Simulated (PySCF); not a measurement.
Isomers C3H10OSi3:

A. `C1(=C)C[SiH2]O[SiH2][SiH2]1`
B. SMILES C=C(C=O)[SiH]([SiH3])[SiH3]
C. `O=C[C@@H]1C[SiH2][Si@H]1[SiH3]`

Spectrum 1. 1H NMR (300 MHz, computed): δ 9.88 (d, 1H), 4.75 (m, 1H), 4.74 (m, 1H), 4.74 (m, 1H), 3.69 (d, 3H), 3.04 (m, 1H), 2.11 (m, 1H), 1.80 (m, 1H). 13C{1H} NMR (computed): δ 205.7 (CH), 43.7 (CH), 10.5 (CH2).

Spectrum 2. 1H NMR (300 MHz, computed): δ 9.78 (s, 1H), 7.40 (br s, 1H), 6.96 (br s, 1H), 4.01 (sept, 1H), 3.60 (d, 6H). 13C{1H} NMR (computed): δ 203.7 (CH), 159.3 (C), 154.4 (CH2).

Spectrum 3. 1H NMR (300 MHz, computed): δ 6.08 (br s, 1H), 5.89 (br s, 1H), 5.69 (m, 2H), 5.11 (m, 2H), 4.29 (m, 2H), 1.99 (m, 2H). 13C{1H} NMR (computed): δ 147.2 (C), 134.4 (CH2), 32.1 (CH2).

[PySCF 2.14: coordinates at the GFN2-xTB level; GIAO PBE0/pcSseg-1 shieldings; a single conformation; rapidly exchanging positions averaged; isolated molecule; no relativistic terms]

References, each an isolated molecule treated in the same way: 1H, 13C against TMS. Where no couplings were computed, multiplicities follow the n + 1 count of equivalent neighbours, and m marks all less simple cases (inequivalent or close neighbours, rings, F or P nearby). Shifts are as computed. Against solution values, carbons near 30 ppm lie about +3 ppm off and those near 130 ppm about +5 ppm. Of 1309 compounds with measured shifts, 239 miss one by over three times the rms of a fit or turn the order of signals round; such compounds aren't used in these exercises.

Match each spectrum to its structure.

Results:

1–C, 2–B, 3–A.

- Spectrum 1 (C): 3 13C signals; δC 205.7 is an aldehyde carbonyl carbon; δC 43.7 is an sp3 CH bonded to Si, α to a carbonyl.
- Spectrum 2 (B): 3 13C signals; δC 203.7 is an aldehyde carbonyl carbon; δC 159.3 is an α carbon of a C=C–C=O unit.
- Spectrum 3 (A): 3 13C signals; δC 147.2 is a fully substituted alkene carbon; δC 134.4 is a terminal =CH2 carbon.

Cost: 3 timed runs behind this (PBE0/pcSseg-1 NMR shielding; inputs of 17 atoms) took 36 s to 1.8 min of wall time each, on one thread of various Arm Neoverse and Intel Xeon processors. The hosts were shared with other jobs.
